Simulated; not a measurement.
A set of 12 reactions (ligand exchange), with CCSD(T)/CBS values in kJ/mol:

```csv
reaction,ΔE
`[CH3][Mo](=[O])([F])=[S]` + NH₃ → `[NH2][Mo](=[O])([F])=[S]` + CH₄,-80.4
`O=CO[SiH2][SiH2]O` + `C=N` → `C=N[SiH2][SiH2]O` + `O=CO`,58.2
`[OH][In]([OH])[Cl]` + `O[SiH3]` → `[OH][In]([OH])[O][SiH3]` + HCl,69.0
`N[SiH2]C(N)[SiH3]` + `C[O][GeH]([OH])[Cl]` → `C[O][GeH]([Cl])[O][SiH3]` + `NC[SiH2]N`,-109.2
`C[O][Ga]([OH])[SH]` + HCl → `C[O][Ga]([OH])[Cl]` + H₂S,-23.4
`F[SiH2][S][AlH2]` + HI → `F[SiH2]I` + `[AlH2][SH]`,-15.3
`OC([SiH3])[TeH]` + `OC(O)(O)F` → `OC(O)(F)O[SiH3]` + `OC[TeH]`,-95.0
`[O]=[Mo](=[O])([F])[Cl]` + H–F → `[O]=[Mo](=[O])([F])[F]` + HCl,14.7
`[CH3][SnH]([F])[SH]` + CH₃OH → `C[O][SnH]([CH3])[SH]` + H–F,33.0
`C[CH2][AlH][SH]` + CH₃NH₂ → `C[NH][AlH][SH]` + `CC`,-102.4
`BCC=O` + `[OH][GaH2]` → `B[O][GaH2]` + `CC=O`,-126.0
`N[Si@H](F)S[Si@@H](N)Cl` + CH₃NH₂ → `CN[SiH](N)F` + `N[SiH](S)Cl`,-7.1
```

Isolated molecules relaxed with PBE0-D4/def2-TZVP; ΔE leaves out vibrations. CCSD(T)/CBS adds triple-zeta CCSD(T) − MP2 to the extrapolated MP2 energy (def2 sets, frozen cores). This one scheme is used for every species. Functionals use def2-TZVPP. B3LYP here is the variant with VWN-RPA as its local correlation; programs differ in this. def2 core potentials past Kr. For Ga, Ge, I, In, Mo, Sn, Te outer-core shells are correlated without core-valence functions, which leaves a few kJ/mol of doubt a bond. Scalar relativity is left out up to krypton. One conformer a species, not always the lowest.

(1) Give the mean, mean absolute and largest difference (level minus CCSD(T)/CBS, kJ/mol) for: PBE-D4, r2SCAN-D4, PBE0-D4, B2PLYP, PBE, r2SCAN, PBE0, B3LYP, HF/def2-TZVPP, MP2/def2-TZVPP, SCS-MP2/def2-TZVPP, CCSD/def2-TZVPP, MP2/CBS(def2), CCSD/CBS(def2). (Best estimate.)

The largest T1 diagnostic in the set is 0.025, for `[CH3][Mo](=[O])([F])=[S]` (customary mark 0.02).

CCSD(T)/CBS is a level of theory with its own doubt, and the functionals carry their triple-zeta basis error, so these figures describe this set and don't rank the functionals.

Results:

(1) Computed: 
```csv
level,mean,mean absolute,largest
PBE-D4,3.0,8.5,18.7
r2SCAN-D4,-0.5,5.6,-14.8
PBE0-D4,2.5,6.0,12.0
B2PLYP,-3.2,6.1,11.1
PBE,2.2,8.7,18.8
r2SCAN,-0.6,5.9,-15.6
PBE0,1.8,6.4,14.5
B3LYP,-3.5,8.7,19.9
HF/def2-TZVPP,-7.2,14.6,-26.0
MP2/def2-TZVPP,-1.0,3.7,12.6
SCS-MP2/def2-TZVPP,-3.0,3.8,-7.3
CCSD/def2-TZVPP,-2.2,3.9,-8.8
MP2/CBS(def2),0.3,3.9,17.7
CCSD/CBS(def2),-0.8,2.5,-4.1
```

Wall times of runs on species here (2 to 15 atoms): PBE-D4/def2-TZVPP single point (44 runs), 0.2 to 11 s each on 2 to 4 threads, plus one NVIDIA H100 GPU for 5 of the runs; r2SCAN-D4/def2-TZVPP single point (44 runs), 0.45 to 14 s each on 2 to 4 threads, plus one NVIDIA H100 GPU for 5 of the runs; PBE0-D4/def2-TZVP relaxation (44 runs), 0.6 s to 2.6 min each on 2 to 4 threads, plus one NVIDIA H100 GPU for 7 of the runs; PBE0-D4/def2-TZVP vibrational analysis (33 runs), 1.2 s to 6.4 min each on 2 to 4 threads. They ran on various AMD EPYC, Arm Neoverse and Intel Xeon processors (where recorded). Some hosts and some GPUs were shared with other jobs. The program was a development build.
